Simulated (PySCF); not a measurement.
## Quadrupole couplings in `InChI=1S/Ge3H9P/c1-4(2)3/h1-3H3`

Molfile (atoms numbered from 1):
```
Ge3H9P
     RDKit          3D

 13 12  0  0  0  0  0  0  0  0999 V2000
    2.0204   -0.7665    0.2774 Ge  0  0  0  0  0  4  0  0  0  0  0  0
    0.2085    0.1776   -0.8284 P   0  0  0  0  0  0  0  0  0  0  0  0
   -0.1438    1.9364    0.6496 Ge  0  0  0  0  0  4  0  0  0  0  0  0
   -1.4194   -1.2425    0.0280 Ge  0  0  0  0  0  4  0  0  0  0  0  0
    1.7508   -0.9662    1.7831 H   0  0  0  0  0  0  0  0  0  0  0  0
    2.3215   -2.1287   -0.3721 H   0  0  0  0  0  0  0  0  0  0  0  0
    3.2297    0.1687    0.0954 H   0  0  0  0  0  0  0  0  0  0  0  0
   -0.1801    1.4692    2.1195 H   0  0  0  0  0  0  0  0  0  0  0  0
    0.9984    2.9517    0.4648 H   0  0  0  0  0  0  0  0  0  0  0  0
   -1.4859    2.5997    0.2922 H   0  0  0  0  0  0  0  0  0  0  0  0
   -2.7983   -0.6623   -0.3356 H   0  0  0  0  0  0  0  0  0  0  0  0
   -1.3171   -1.3967    1.5598 H   0  0  0  0  0  0  0  0  0  0  0  0
   -1.2507   -2.6212   -0.6355 H   0  0  0  0  0  0  0  0  0  0  0  0
  1  2  1  0
  2  3  1  0
  2  4  1  0
  1  5  1  0
  1  6  1  0
  1  7  1  0
  3  8  1  0
  3  9  1  0
  3 10  1  0
  4 11  1  0
  4 12  1  0
  4 13  1  0
M  END
```

Calculated values (PySCF integrals, density fitting): field gradients with picture change, PBE/pcSseg-1 (x2c-TZVPall-2c with s functions decontracted on Ge), two-component X2C with spin–orbit coupling (screened-nuclear two-electron part), no solvent, Gaussian nuclear model, PBE0-D3(BJ)/def2-SVP geometry.

Quadrupole moments (barn): 73Ge -0.196.

(1) Give Vzz, the asymmetry η and eQq/h.

(2) What do the heavy atoms' gradients become without picture change?

## Answers

(1) 
| nucleus | atoms | Vzz (au) | η | eQq/h (MHz) |
| --- | --- | --- | --- | --- |
| 73Ge | Ge1/Ge3/Ge4 | 0.687 | 0.02 | -31.6 |

(2) 
```json
{"atoms": "Ge1/Ge3/Ge4", "with picture change": "0.687", "without": "0.710"}
```

Vzz in au. Without picture change the untransformed operator acts on decoupled orbitals, whose amplitude near the nucleus is too large.

Cost: the PySCF run behind this (13 atoms in its input) took 2.3 min of wall time on one thread of Intel Xeon Platinum 8259CL, with a peak memory of 1.5 GiB. The host was shared with other jobs, which can slow a run.
